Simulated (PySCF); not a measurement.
C2H6N (SMILES [CH2]CN), doublet, at a GFN2-xTB geometry; PySCF with MP2/6-31G.

A correct input:

Input for PySCF:
```python
from pyscf import gto, scf, mp

mol = gto.Mole()
mol.atom = '''
    C     1.18853712   -0.42423795   -0.00475233
    C     0.11863727    0.59050040   -0.00356732
    N    -1.21229979   -0.05001142    0.00719856
    H     1.48344962   -0.89295660    0.91586697
    H     1.45611355   -0.91757714   -0.92112399
    H     0.15672993    1.21860401   -0.89696538
    H     0.16753083    1.22769330    0.88264099
    H    -1.30480657   -0.63928977    0.82914715
    H    -1.31596525   -0.64396854   -0.81003784
'''
mol.basis = '6-31g'
mol.spin = 1
mol.verbose = 4
mol.build()

mf = scf.UHF(mol)
mf.kernel()

pt = mp.MP2(mf)
pt.kernel()
print('E(MP2) = %.10f' % pt.e_tot)
mf.analyze()
```

It converges to -133.83278 Eh.

Edit:
```diff
 mol.basis = '6-31g'
-mol.spin = 1
+mol.spin = 2
 mol.build()
```

Predict the outcome of the edited job.

spin was given the multiplicity 2S+1, but PySCF reads 2S. The program stops before any SCF cycle: `RuntimeError: Electron number 25 and spin 2 are not consistent`.

Edit:
```diff
-    H     1.45611355   -0.91757714   -0.92112399
+H     1.22867358   -0.49823883   -0.14220808
```

Predict the outcome of the edited job.

Atom 5 was placed far too close to atom 1. The run ends without an error, but with the wrong result: -123.64890 Eh against -133.83278 Eh for the correct input (10.18 Eh). Signs: nuclear repulsion 94.61 Eh in place of 76.72 Eh; MP2 correlation energy -0.2733 Eh in place of -0.2746 Eh.

Edit:
```diff
 mol.spin = 1
+mol.charge = 1
 mol.build()
```

What happens when this is run?

The charge was typed as 1. The program stops before any SCF cycle: `RuntimeError: Electron number 24 and spin 1 are not consistent`.

Edit:
```diff
 mf = scf.UHF(mol)
+mf.max_cycle = 4
 mf.kernel()
```

What happens when this is run?

max_cycle is too small for the SCF. The run doesn't converge: `SCF not converged.`.
